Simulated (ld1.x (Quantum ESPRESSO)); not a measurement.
Which change was made? (Po, TM)

polonium, norm-conserving Troullier–Martins (Kleinman–Bylander form), made with ld1.x (Quantum ESPRESSO) 7.5 (PBE, scalar-relativistic). Core [Xe] 4f14 5d10, reference 6s2 6p1 (charge +3). Waves: 6s (bound): rc 1.80 bohr; 6p (bound): rc 1.85 bohr; 6d channel at 0.3 Ry: rc 1.95 bohr. Local part: the d channel. Core correction: a·sin(br)/r model core inside 1.50 bohr.

Cutoffs, loose and tight: the cutoffs (Ry, on a coarse ladder) from which the occupation-weighted sum of valence levels, in a spherical-Bessel basis at the reference potential, stays within 10 and 1 mRy of its value at 400 Ry. They do not see the model core or the augmentation charge, which bear on the density cutoff. Test errors are all-electron minus pseudo excitation energies from the reference, over the configurations 6s2 6p4; 6s2 6p3; 6s2 6p2; 6s2 6p0; 6s1 6p4; 6s2 6p4.3; 6s1 6p5; variants that change the core or the reference have their own tests. The largest error is taken over the tests solved by every variant that gives reliable tests at all, those not shown here included: 6s1 6p4; 6s2 6p0; 6s2 6p2.

The base gives: outcome: generated; cutoff, loose: 30 Ry; cutoff, tight: 55 Ry; bound ghosts: s, p; largest test error (meV): -72.

Task: After one change the result is: outcome: failed: run_pseudo: Errors in PS-KS equation. Which change was it?
A. all radii but the core radius scaled by about 1.05 (s 1.88, p 1.94, d 2.04 bohr)
B. all radii but the core radius scaled by about 0.74 (s 1.34, p 1.38, d 1.44 bohr)
C. all radii but the core radius scaled by about 1.16 (s 2.08, p 2.14, d 2.26 bohr)
D. all radii but the core radius scaled by about 0.92 (s 1.66, p 1.70, d 1.80 bohr)

Result: B. The others give: all radii but the core radius scaled by about 0.92 (s 1.66, p 1.70, d 1.80 bohr) → outcome: generated; cutoff, loose: 45 Ry; cutoff, tight: 100 Ry; bound ghosts: s, p; largest test error (meV): -77 | all radii but the core radius scaled by about 1.05 (s 1.88, p 1.94, d 2.04 bohr) → outcome: generated; cutoff, loose: 30 Ry; cutoff, tight: 55 Ry; bound ghosts: s, p; largest test error (meV): -73 | all radii but the core radius scaled by about 1.16 (s 2.08, p 2.14, d 2.26 bohr) → outcome: generated; cutoff, loose: 30 Ry; cutoff, tight: 50 Ry; bound ghosts: s; largest test error (meV): -84.

Run times: 5 timed runs behind this (1 unconverged or failed) lasted 0.45 to 2.9 s of wall time each (median 1.6 s), on one thread (processor not recorded).
